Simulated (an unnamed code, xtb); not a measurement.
C5H7FGeO: where a starting geometry ends

The starting geometry of this gas-phase singlet was built from a drawn formula by distance geometry and a force field; its bonds are those of `F[C]1=C(C2CC2)[O][GeH2]1`.

```yaml
atoms:
  - { symbol: C, position_ang: [-0.0450, -1.2716, -0.7136] }
  - { symbol: C, position_ang: [-1.3259, -0.6958, -0.5904] }
  - { symbol: C, position_ang: [-1.7851, 0.6922, -0.9000] }
  - { symbol: C, position_ang: [-1.1972, 1.7472, 0.0193] }
  - { symbol: C, position_ang: [-2.6166, 1.3256, 0.1411] }
  - { symbol: F, position_ang: [1.1552, -0.7745, -1.1353] }
  - { symbol: Ge, position_ang: [-0.5894, -2.8332, 0.0924] }
  - { symbol: O, position_ang: [-1.9881, -1.8180, -0.1020] }
  - { symbol: H, position_ang: [-1.9408, 1.0211, -1.9713] }
  - { symbol: H, position_ang: [-1.0757, 2.7681, -0.4518] }
  - { symbol: H, position_ang: [-0.5134, 1.4055, 0.8725] }
  - { symbol: H, position_ang: [-2.8455, 0.7489, 1.0455] }
  - { symbol: H, position_ang: [-3.3878, 2.0834, -0.2159] }
  - { symbol: H, position_ang: [-0.1460, -2.8549, 1.5444] }
  - { symbol: H, position_ang: [-0.5176, -4.0385, -0.8015] }
```

Q: Predict what becomes of its bonds when it is optimised with r2SCAN-D4/def2-SVP.

A: It keeps its bonds, and is `F[C]1=C(C2CC2)[O][GeH2]1`.

The energy falls by 1.20 eV over 29 steps:

| step | E − E(last) (eV) |
| --- | --- |
| 1 | 1.198 |
| 4 | 0.101 |
| 7 | 0.085 |
| 10 | 0.076 |
| 13 | 0.048 |
| 17 | 0.007 |
| 20 | 0.001 |
| 23 | 0.000 |
| 26 | 0.000 |
| 29 | 0.000 |

Final geometry (Å):

```xyz
15

C    -0.0641   -1.0694    0.0499
C    -1.2784   -0.7313   -0.4679
C    -1.9470    0.5463   -0.7442
C    -1.2065    1.8501   -0.5681
C    -2.2848    1.4860    0.4018
F     0.9438   -0.2800    0.4507
Ge   -0.5520   -2.9252   -0.1097
O    -1.9786   -1.8923   -0.7426
H    -2.6845    0.4745   -1.5511
H    -1.4050    2.6372   -1.3007
H    -0.1698    1.7876   -0.2280
H    -1.9882    1.1676    1.4056
H    -3.2431    2.0107    0.3479
H    -0.9874   -3.7459    1.1107
H     0.0267   -3.8104   -1.2209
```

From the same start GFN2-xTB reaches the same bonding as this run.

The end wasn't checked by frequencies. Run with the unnamed code, 38 s on 4 threads of AMD EPYC 9R45 96-Core Processor (Zen 5) (shared host).
